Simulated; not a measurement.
Calculated with an electronic-structure code (gas phase, PBE0-D4/def2-TZVP geometries, no zero-point term in ΔE). CCSD(T)/CBS adds triple-zeta CCSD(T) − MP2 to the extrapolated MP2 energy (def2 sets, frozen cores). DFT in def2-TZVPP. B3LYP here is the variant with VWN-RPA as its local correlation; programs differ in this. def2 core potentials past Kr. For Sn outer-core shells are correlated without core-valence functions, which leaves a few kJ/mol of doubt a bond. One conformer a species, not always the lowest.

Reaction (cleavage of the Al–Si bond): `[CH3][AlH][SiH2][SnH3]` + `NC[SiH3]` → `[CH3][AlH][NH]C[SiH3]` + `[SiH3][SnH3]`

```
             level  ΔE (kJ/mol)  difference from CCSD(T)/CBS
            PBE-D4        -73.0                         11.5
         r2SCAN-D4        -85.2                         -0.7
           PBE0-D4        -73.3                         11.2
          B3LYP-D4        -90.3                         -5.8
           ωB97X-V        -85.0                         -0.5
           ωB97M-V        -91.1                         -6.6
            B2PLYP        -91.4                         -6.9
               PBE        -71.7                         12.8
            r2SCAN        -84.8                         -0.3
              PBE0        -72.3                         12.2
             B3LYP        -88.4                         -3.9
     HF/def2-TZVPP        -90.7                         -6.2
    MP2/def2-TZVPP        -93.4                         -8.9
SCS-MP2/def2-TZVPP        -94.4                         -9.9
   CCSD/def2-TZVPP        -86.7                         -2.2
CCSD(T)/def2-TZVPP        -86.3                         -1.8
     HF/def2-QZVPP        -92.0                         -7.5
    MP2/def2-QZVPP        -92.8                         -8.3
SCS-MP2/def2-QZVPP        -93.8                         -9.3
      HF/CBS(def2)        -92.1                         -7.6
     MP2/CBS(def2)        -91.6                         -7.1
    CCSD/CBS(def2)        -84.9                         -0.4
       CCSD(T)/CBS        -84.5                            0
```

Largest T1 diagnostic among the species: 0.013.

CCSD(T)/CBS has its own doubt, a few kJ/mol and more with outer-core shells, so smaller differences from it don't rank the levels.

Wall times of runs on species here (8 to 15 atoms): PBE-D4/def2-TZVPP single point (4 runs), 1.9 to 3.6 s each; r2SCAN-D4/def2-TZVPP single point (4 runs), 3.1 to 7 s each; B97M-V/def2-TZVPP single point (3 runs), 5.5 to 14 s each; wB97M-V/def2-TZVPP single point (4 runs), 8 to 18 s each; PBE0-D4/def2-TZVP relaxation (4 runs), 18 to 34 s each; CCSD(T)/def2-TZVPP single point (4 runs), 38 s to 4.1 min each. They ran on 2 to 4 threads of Arm Neoverse V2 or Intel Xeon 6975P-C (where recorded). Some hosts were shared, so the times are rough. The program was a development build.
